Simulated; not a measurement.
Reactions of `NC(F)[SiH2]O`.

Program: an electronic-structure code. Geometries: PBE0-D4/def2-TZVP. ΔE: electronic, gas phase. CCSD(T)/CBS adds triple-zeta CCSD(T) − MP2 to the extrapolated MP2 energy (def2 sets, frozen cores). This one scheme is used for every species, atoms too. Functionals use def2-TZVPP. B3LYP here is the variant with VWN-RPA as its local correlation; programs differ in this. No spin–orbit coupling; open shells (•) take unrestricted orbitals. Spin–orbit coupling would lower the free atoms: a little for C, F, O, Si. Elements past krypton have def2 core potentials. Bonds to Ge, Te are less sure, by a few kJ/mol each and by 10 to 20 or more in all where they break to atoms, as the def2 sets lack core-valence functions. Scalar relativity is left out up to krypton. One conformer a species, not always the lowest.

```csv
reaction,PBE0-D4 (kcal/mol),B3LYP-D4 (kcal/mol),ωB97M-V (kcal/mol),CCSD(T)/CBS(def2) (kcal/mol)
`NC(F)[SiH2]O` + HCl → `NC(F)[SiH2]Cl` + H₂O,-3.6,-1.8,-2.2,-2.7
`NC(F)[SiH2]O` + `CC(=N)O` → `CC(=N)O[SiH2]O` + `NCF`,-31.5,-32.8,-32.8,-33.5
`NC(F)[SiH2]O` + H₂ → `NCF` + silanol,-10.0,-9.7,-9.5,-10.0
`NC(F)[SiH2]O` → C• + F• + 6 H• + N• + O• + Si•,937.0,942.0,946.0,943.8
`NC(F)[SiH2]O` + `OCS` → `NC(F)OCS` + silanol,0.7,0.9,0.2,0.9
`NC(F)[SiH2]O` + H₂ → `NC(F)[SiH3]` + H₂O,14.7,16.6,16.6,15.9
`NC(F)[SiH2]O` + SiH₄ → `NC([SiH3])[SiH2]O` + H–F,-11.3,-8.6,-10.0,-13.3
`NC(F)[SiH2]O` + H₂Te → `O[SiH2]C(F)[TeH]` + NH₃,-1.3,-1.4,-0.5,-4.0
`NC(F)[SiH2]O` + H–F → `O[SiH2]C(F)F` + NH₃,5.7,4.5,4.5,6.3
`NC(F)[SiH2]O` + `[OH][GeH3]` → `O[SiH2][O][GeH3]` + `NCF`,-34.8,-36.4,-36.1,-37.1
```

Largest T1 diagnostic: 0.013, for `CC(=N)O[SiH2]O`.

Wall-clock times of runs on species here (2 to 14 atoms): PBE0-D4/def2-TZVPP single point (21 runs), 0.05 to 4.9 s each on 2 to 4 threads, plus one NVIDIA H100 GPU for one of the runs; CCSD(T)/def2-TZVPP single point (21 runs), 0.1 s to 18 min each on 2 to 4 threads, plus one NVIDIA H100 GPU for one of the runs. They ran on various AMD EPYC, Arm Neoverse and Intel Xeon processors (where recorded). Some hosts and some GPUs were shared, and the program was a development build.
